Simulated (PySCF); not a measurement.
# Two-component Hartree-Fock for Po⁵³⁺ (polonium, charge +53)

Start: [Ar] 3d10 4s2 4p1; 4p3/2 filled at m_j = +3/2. Calculated with PySCF 2.14 in an uncontracted even-tempered set (16 s from 8.3 bohr⁻², ratio 2.8; 13 p from 11 bohr⁻², ratio 2.8; 8 d from 19 bohr⁻², ratio 2.8; 4 f from 44 bohr⁻², ratio 3): generalised Hartree-Fock with the X2C-1e Hamiltonian and a Gaussian nucleus; one run each with spin-orbit coupling (SO) screened by Boettger's factors, then bare. This is a chosen level, not necessarily the ground level.

```json
{"spinor shell": "1s1/2", "electrons": "2", "ε, screened SO (eV)": "-96605.5", "ε, bare SO (eV)": "-96603.0", "weight of nominal j (bare SO)": "1.000", "rms radius, bare SO (bohr)": "0.0175"}
{"spinor shell": "2s1/2", "electrons": "2", "ε, screened SO (eV)": "-20001.5", "ε, bare SO (eV)": "-20000.7", "weight of nominal j (bare SO)": "1.000", "rms radius, bare SO (bohr)": "0.0705"}
{"spinor shell": "2p1/2", "electrons": "2", "ε, screened SO (eV)": "-19325.5", "ε, bare SO (eV)": "-19380.7", "weight of nominal j (bare SO)": "1.000", "rms radius, bare SO (bohr)": "0.0593"}
{"spinor shell": "3s1/2", "electrons": "2", "ε, screened SO (eV)": "-7002.5", "ε, bare SO (eV)": "-7002.4", "weight of nominal j (bare SO)": "1.000", "rms radius, bare SO (bohr)": "0.178"}
{"spinor shell": "3p1/2", "electrons": "2", "ε, screened SO (eV)": "-6705.4", "ε, bare SO (eV)": "-6718.2", "weight of nominal j (bare SO)": "1.000", "rms radius, bare SO (bohr)": "0.169"}
{"spinor shell": "3p3/2", "electrons": "4", "ε, screened SO (eV)": "-6119.3", "ε, bare SO (eV)": "-6115.6", "weight of nominal j (bare SO)": "1.000", "rms radius, bare SO (bohr)": "0.185"}
{"spinor shell": "3d3/2", "electrons": "4", "ε, screened SO (eV)": "-5659.7", "ε, bare SO (eV)": "-5670.3", "weight of nominal j (bare SO)": "1.000", "rms radius, bare SO (bohr)": "0.160"}
{"spinor shell": "3d5/2", "electrons": "6", "ε, screened SO (eV)": "-5535.4", "ε, bare SO (eV)": "-5528.9", "weight of nominal j (bare SO)": "1.000", "rms radius, bare SO (bohr)": "0.164"}
{"spinor shell": "4s1/2", "electrons": "2", "ε, screened SO (eV)": "-3363.8", "ε, bare SO (eV)": "-3363.8", "weight of nominal j (bare SO)": "1.000", "rms radius, bare SO (bohr)": "0.369"}
{"spinor shell": "4p3/2", "electrons": "1", "ε, screened SO (eV)": "-3069.0", "ε, bare SO (eV)": "-3067.7", "weight of nominal j (bare SO)": "1.000", "rms radius, bare SO (bohr)": "0.370"}
```

(1) Where does 2p3/2 lie, and what is the 2p spin-orbit splitting (bare SO)?

| quantity | screened SO | bare SO |
| --- | --- | --- |
| E (hartree) | -20046.77216 | -20049.21538 |
| M_J | 3/2 | 3/2 |
| ⟨J²⟩ | 3.751 | 3.750 |
| ⟨L²⟩ | 2.104 | 2.111 |
| ⟨S²⟩ | 0.853 | 0.860 |

Each row is a mean over spinors that exchange with the open shell spreads.

Breit and QED terms are absent; they matter most for the inner s and p1/2 levels.

Densities and radii are taken from the X2C orbitals without a picture-change correction, which distorts them close to the nucleus.

Results:

(1) At -16840.1 eV, 2540.6 eV above 2p1/2.
